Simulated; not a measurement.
Reactions of C₂H₇NSi, SMILES `CC(=N)[SiH3]`.

Gas-phase electronic energies from the program, PBE0-D4/def2-TZVP geometries. CBS: MP2 limit from def2 TZ/QZ plus the TZ coupled-cluster correction, frozen cores. This one scheme is used for every species. DFT in def2-TZVPP. B3LYP here is the variant with VWN-RPA as its local correlation; programs differ in this. def2 core potentials past Kr. For Ge, Sn outer-core shells are correlated without core-valence functions, which leaves a few kJ/mol of doubt a bond. Scalar relativity is left out up to krypton. One conformer a species, not always the lowest.

| reaction | CCSD(T)/CBS(def2) (kcal/mol) |
| --- | --- |
| `CC(=N)[SiH3]` + `[OH][Sn][OH]` → `[OH][Sn][O][SiH3]` + `CC=N` | ? |
| `CC(=N)[SiH3]` + `BS[CH2][GeH3]` → `[SiH3]S[CH2][GeH3]` + `BC(C)=N` | 9.8 |
| `CC(=N)[SiH3]` → `CC[Si]N` | ? |
| `CC(=N)[SiH3]` + `OBS` → `CC(=N)SBO` + SiH₄ | 2.6 |
| `CC(=N)[SiH3]` + `N[SiH2][SiH2]Cl` → `[SiH3]N[SiH2][SiH2]Cl` + `CC=N` | -15.8 |
| `CC(=N)[SiH3]` → `CN1C[SiH2]1` | ? |
| `CC(=N)[SiH3]` + `C=C[SiH2]O` → `C=C[SiH2]O[SiH3]` + `CC=N` | -28.2 |
| `CC(=N)[SiH3]` + `CC(N)S` → `CC(S)N[SiH3]` + `CC=N` | -15.9 |
| `CC(=N)[SiH3]` + `CC[SiH2]S` → `CC[SiH2]SC` + `N=C[SiH3]` | 8.9 |
| `CC(=N)[SiH3]` → `C/N=C\[SiH3]` | 10.7 |

(1) Fill in the missing values. (Estimate.)

Largest T1 diagnostic: 0.018, for `[OH][Sn][OH]`.

Results:

(1) Computed: `CC(=N)[SiH3]` + `[OH][Sn][OH]` → `[OH][Sn][O][SiH3]` + `CC=N`: -28.3 kcal/mol; `CC(=N)[SiH3]` → `CC[Si]N`: -18.0 kcal/mol; `CC(=N)[SiH3]` → `CN1C[SiH2]1`: +13.6 kcal/mol.

Wall times of runs on species here (5 to 15 atoms): PBE0-D4/def2-TZVPP single point (22 runs), 0.45 to 10 s each on 2 to 4 threads, plus one NVIDIA H100 GPU for one of the runs; PBE0-D4/def2-TZVP vibrational analysis (18 runs), 9 s to 4.2 min each on 2 to 4 threads. They ran on various AMD EPYC, Arm Neoverse and Intel Xeon processors (where recorded). Some hosts and some GPUs were shared with other jobs. The program was a development build.
